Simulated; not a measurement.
Total energies of Ga(OMe2)F3 (C₂H₆F₃GaO) from the program at PBE0-D4/def2-TZVPD, gas phase (1 Eh = 27.2114 eV = 2625.5 kJ/mol). The reference geometry is relaxed at PBE-D4/def2-SVP.

```csv
state,geometry,energy (Eh)
charge 0 singlet,reference,-2379.06142
charge -1 doublet,reference,-2379.04572
free Ga atom (doublet),–,-1924.55229
free O atom (triplet),–,-75.01925
free C atom (triplet),–,-37.80543
free H atom (doublet),–,-0.50104
free F atom (doublet),–,-99.67703
```

(1) Work out the vertical electron affinity, to the doublet.

(2) What is the binding energy per atom against free atoms?

(1) E(charge 0 singlet) − E(charge -1 doublet) = -2379.06142 − (-2379.04572) = -0.01570 Eh = -0.43 eV; negative, so the extra electron isn't bound.

(2) Atoms: 1 × (-1924.55229) + 1 × (-75.01925) + 2 × (-37.80543) + 6 × (-0.50104) + 3 × (-99.67703) = -2377.21973 Eh. Binding: -2377.21973 − (-2379.06142) = 1.84169 Eh = 50.11 eV, or 3.85 eV for each of 13 atoms (no zero-point energy, no counterpoise term).

At PBE0-D4/def2-TZVPD the highest occupied level of the charge -1 doublet lies above zero (up to 1.66 eV). By energy differences it is unbound by 0.43 eV (vertical, to the charge 0 singlet, at PBE0-D4/def2-TZVPD) and held by the finite basis.

Of two timed runs behind this (PBE0-D4/def2-TZVPD single point; inputs of 13 atoms), the shorter took 8.5 s of wall time and the longer 31 s, on 4 threads of Arm Neoverse V2. Launch command: `dft run in.yaml --threads 4 --pin off --events-out ev --progress --plain --max-ram 4787MiB`. The hosts were shared with other jobs. The program was a development build.
